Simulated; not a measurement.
Abridged output of a molecular run:

```
Functional definition: HF
1554 factors; integrals over basis functions are off by at most 1.2e-3 eV
mean field evaluation 1: about -5567.7657 eV, gradient 4.8e1 eV
mean field evaluation 2: about -5567.7703 eV, gradient 4.8e1 eV
mean field evaluation 4: about -5573.9185 eV, gradient 3.6e0 eV
mean field evaluation 8: about -5573.9900 eV, gradient 6.5e-4 eV
mean field -5573.99001000 eV, -204.8403546814 hartree, gradient 9.5e-7 eV, S^2 0.000000; 0 other end points of the search recorded, 0 dependent functions left out
4 core orbitals not correlated: weight in the atoms' cores, before any rotation towards them, 1.000 or more for the frozen orbitals, at most 0.000 for the correlated occupied ones
reference -5573.99001000 eV, -204.8403546814 hartree; 20, 20 occupied and 123, 123 virtual orbitals, 1554 factors
second order -22.96878899 eV of doubles, -0.00000000 eV of singles
cycle   1  -24.07958072 eV  change    -1.1e0 eV  update   1.2e-1
cycle   2  -24.67316689 eV  change   -5.9e-1 eV  update   3.6e-2
cycle   3  -24.84373587 eV  change   -1.7e-1 eV  update   2.3e-2
cycle   4  -24.84404001 eV  change   -3.0e-4 eV  update   6.8e-3
cycle   5  -24.84081895 eV  change    3.2e-3 eV  update   2.6e-3
cycle   6  -24.84048228 eV  change    3.4e-4 eV  update   7.7e-4
cycle   7  -24.84039329 eV  change    8.9e-5 eV  update   2.3e-4
cycle   8  -24.84049028 eV  change   -9.7e-5 eV  update   7.6e-5
cycle   9  -24.84049887 eV  change   -8.6e-6 eV  update   2.3e-5
perturbative correction -0.80889770 eV, -0.0297264420 hartree
Total energy: -5599.63940656 eV, -205.7829526193 hartree
```

Its atoms:

Z-matrix (Å, degrees):
```
C
Zr 1 2.217
H 1 1.097 2 111.3
H 1 1.097 2 111.3 3 120.0
H 1 1.097 2 111.3 3 -120.0
C 2 2.216 1 109.5 3 119.5
C 2 2.217 1 109.5 3 -0.5
C 2 2.217 1 109.5 3 -120.5
H 6 1.097 2 111.3 1 119.2
H 6 1.097 2 111.3 1 -120.8
H 6 1.097 2 111.3 1 -0.8
H 7 1.097 2 111.3 1 -120.4
H 7 1.097 2 111.3 1 119.6
H 7 1.097 2 111.3 1 -0.4
H 8 1.097 2 111.3 1 -0.5
H 8 1.097 2 111.3 1 119.5
H 8 1.097 2 111.3 1 -120.5
```

Problem. Which basis set was used?
A. def2-SVP
B. def2-TZVPPD
C. cc-pV(T+d)Z
D. def2-TZVPP

Solution. A. It gives 147 functions.

Problem. Write the keys of the input that set method, charge and spin (a neutral closed shell needs none for the last two).

Solution. 
```yaml
correlation: {method: ccsd_t}
```

Wall-clock times of runs on this molecule (17 atoms): CCSD(T)/def2-SVP single point, 2 s; CCSD(T)/def2-TZVPP single point, 8.5 s. They ran on one NVIDIA H100 GPU, with 2 threads of AMD EPYC 7R13. The hosts and some GPUs were shared with other jobs. The program was a development build.
